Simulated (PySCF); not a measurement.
NMR data simulated for an unnamed compound:

1H NMR (500 MHz, computed): δ 14.08 (br s, 1H), 9.68 (t, 1H), 9.02 (d, 2H), 7.49 (d, 2H), 4.79 (d, 2H).

13C{1H} NMR (computed): δ 190.3 (CH), 155.3 (CH), 144.5 (C), 134.8 (CH).

PySCF calculation with shielding tensors at PBE0/pcSseg-1 (GIAO) and geometry: GFN2-xTB; a single conformation, non-relativistic Hamiltonian, equivalent nuclei averaged, no solvent.

Shifts are taken against calculated references (same method and geometry level): 1H (31.72 ppm), 13C (186.93 ppm) against TMS.

Which of these does the molecule contain: an NH or NH2 group, an amide, a Si–H bond, a heteroaromatic ring, a non-aromatic C=C double bond, a benzene ring?

Answers


- An NH or NH2 group: yes (δH 14.08 (br s)).
- An amide: no.
- A Si–H bond: yes (δH 4.79 (d)).
- A heteroaromatic ring: yes.
- A non-aromatic C=C double bond: no.
- A benzene ring: no.

The data belong to `c1cc([SiH2]/C=N\[H])ccn1`, C₆H₈N₂Si; they needn't prove each group on their own.

Carbon signals by region: 1 in the far downfield region (above 160 ppm), 3 in the sp2 and nitrile region (100–160 ppm). Above 160 ppm: 190.3, C=N carbon.

Exchangeable OH/NH protons stand at their gas-phase positions; hydrogen bonding in a real sample shifts them, mostly to higher δ. Shifts are as computed. Against solution values, carbons near 30 ppm lie about +3 ppm off and those near 130 ppm about +5 ppm. Of 1309 compounds with measured shifts, 239 miss one by over three times the rms of a fit or turn the order of signals round; such compounds aren't used in these exercises. No couplings were computed; multiplicities are counted from neighbouring protons, with m where these are inequivalent, close in shift, in a saturated or five-membered ring or joined by F or P, and br s for small geminal =CH2 splittings.

Run time: the PBE0/pcSseg-1 NMR shielding run behind this (17 atoms in its input) took 35 s of wall time on one thread of Arm Neoverse V1, with a peak memory of 0.88 GiB. The host was shared, so the time is rough.
